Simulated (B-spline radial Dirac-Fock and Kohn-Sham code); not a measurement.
# Binding energies of Ra at several levels of theory

System: neutral radium in the configuration 1s2 2s2 2p6 3s2 3p6 3d10 4s2 4p6 4d10 4f14 5s2 5p6 5d10 6s2 6p6 6d1 7s1 (an excited configuration).

The density-functional columns are spherical, spin-unpolarised Dirac-Kohn-Sham results without Breit or QED terms: −ε is minus the orbital energy of the initial state and ΔSCF the difference of two total energies. The reference in the last column comes from ΔSCF Dirac-Fock with Breit, self-energy and vacuum polarisation, finite nucleus, configuration average. All numbers are from an atomic code on a B-spline grid, in eV; a selection of levels is shown. For the 1s level of heavy atoms much of the gap between ΔSCF and the reference is the Breit and QED part, -629.9 eV here; for other levels the error of the functional can be larger.

```tsv
level	LDA −ε	LDA ΔSCF	Dirac-Fock
K	103821.6	104537.3	103915.6
L1	19063.5	19199.2	19245.2
L2	18374.9	18552.3	18490.5
L3	15303.2	15444.3	15451.1
M1	4727.2	4767.9	4836.1
M2	4410.5	4454.7	4496.7
M3	3711.5	3749.8	3798.3
M4	3194.3	3240.8	3257.0
M5	3049.2	3093.7	3114.4
N1	1158.1	1176.3	1222.0
N2	1016.9	1035.1	1070.9
N3	838.7	855.3	891.6
N4	609.3	626.0	648.1
N5	576.2	592.5	614.8
N6	275.7	292.3	293.7
N7	267.4	283.8	285.7
O1	240.7	249.8	264.0
O2	187.9	196.7	205.8
O3	148.5	156.6	166.8
O4	71.73	78.87	79.13
O5	66.15	73.10	73.54
P2	20.47	24.64	23.86
P3	14.81	18.60	17.97
P4,5	1.25	3.63	2.68
Q1	3.27	5.30	4.35
```

Values without a named source are computed, but for edge energies of neutral atoms, which are taken from tables.
